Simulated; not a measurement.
Input:

Input:
```yaml
crystal:
  periodic: [false, false, false]
  atoms:
    - {symbol: Sc, position_ang: [-0.00000000, -0.00000000, -0.53788828]}
    - {symbol: F, position_ang: [0.00000000, 0.00000000, 1.25507266]}
basis:
  gaussian:
    orbitals: def2-TZVP
hamiltonian:
  xc: {name: SVWN5}
relax: {f_tol: 0.003, max_steps: 100}
```

Task: Which total energy does the run end on?

Result: -858.03951 Eh (SVWN5/def2-TZVP). The basis has 76 functions.
